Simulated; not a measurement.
One start relaxed at several levels (unnamed code in def2-TZVP; correlated levels with the program's default frozen cores; the program runs unrestricted): H2N (charge +1), multiplicity 3.

```xyz
3

N     -0.0013     0.4041     0.0111
H     -0.8406    -0.2187    -0.0004
H      0.8418    -0.1853    -0.0107
```
Charge +1, spin multiplicity 3.

CCSD(T) started from a stationary point reached with PBE0/def2-TZVP. Bonds are judged by distance (1.2 times the sum of covalent radii, 1.32 for bridging hydrogen, 1.5 where pieces are held stiffly; atoms across a flat four-ring of two O, N, S or halogen bridges, and doubly bridged s-block atoms, are not joined).

The multiplicity alone is fixed; the levels may sit in different spatial states.

```csv
level,first stationary point,lowering from it (kcal/mol),final structure,point group,N–H bonds (Å),lowest mode (cm⁻¹),"rough cost (core-s, shared machine)"
PBE,minimum,0.0,same bonds,C2v,1.043,662,6
r2SCAN,minimum,0.0,same bonds,C2v,1.035,701,10
B3LYP (VWN5),minimum,0.0,same bonds,C2v,1.037,677,8
PBE0,minimum,0.0,same bonds,C2v,1.034,703,9
CCSD(T),minimum,0.0,same bonds,C2v,?,?,30 (from a pre-relaxed start)
```

Question: Estimate the withheld CCSD(T) entries.

Answer: 
- CCSD(T), N–H bonds (Å): 1.036
- CCSD(T), lowest mode (cm⁻¹): 732

No other multiplicity that converged ends lower.
PBE, r2SCAN, B3LYP (VWN5), PBE0: At the end point <S²> = 2.01.
CCSD(T): At the end point <S²> of the reference = 2.02.
